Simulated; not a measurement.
Values are calculated unless marked as measured or tabulated.
All-electron atom: Cf II in [Xe] 4f14 5d10 5f10 6s1.75 6p6 7s1 6f0.25 (fractional occupations, a model configuration). Level of theory: scalar-relativistic Kohn-Sham, SCAN, spin-polarised, spherical densities, finite nucleus; open shells are filled with parallel spins first (spin-orbit coupling, left out, can overturn this in heavy ions); meta-GGA in the generalised Kohn-Sham scheme; Fermi nuclear charge, rms radius 5.84 fm (estimated from 0.836 A^(1/3) + 0.57 fm) (a radial shooting solver on a logarithmic mesh with Libxc functionals).

Normalised radial functions P(r) = r R(r), r in bohr:

```
   r/bohr * 6s down, o 5f down, + 7s up (the largest magnitude, 1.01, reaches the edge; | marks zero, & curves that meet)
 0.001044                             o+*
 0.001771                             o+ *
 0.003027                             o+  *
 0.005132                             o+  *
 0.008771                             o+ *
  0.01487                            *&
  0.02542                        *  + o
   0.0431                         * + |o
  0.07366                             | +o *
   0.1249                             | +  *   o
   0.2135                  *      +   |             o
   0.3619                             | +o  *
   0.6186        o                    | +     *
    1.057  * o               +        |
    1.793            *   o            |     +
    3.064                         o * |                +
    5.195                            o*       +
    8.879                             &+
    15.06                             &
    25.73                             &
```

6s down: eigenvalue -64.547 eV, 5 radial nodes at r = 0.0137, 0.0571, 0.147, 0.322, 0.689 bohr, <r> = 1.30 bohr, 90 % of the charge inside 1.86 bohr. 5f down: eigenvalue -11.748 eV, 1 radial node at r = 0.384 bohr, <r> = 1.19 bohr, 90 % of the charge inside 1.93 bohr. 7s up: eigenvalue -11.188 eV, 6 radial nodes at r = 0.0137, 0.0570, 0.147, 0.320, 0.671, 1.55 bohr, <r> = 3.41 bohr, 90 % of the charge inside 4.92 bohr.

The calculation behind this took 0.52 s of wall time on one thread (processor not recorded).
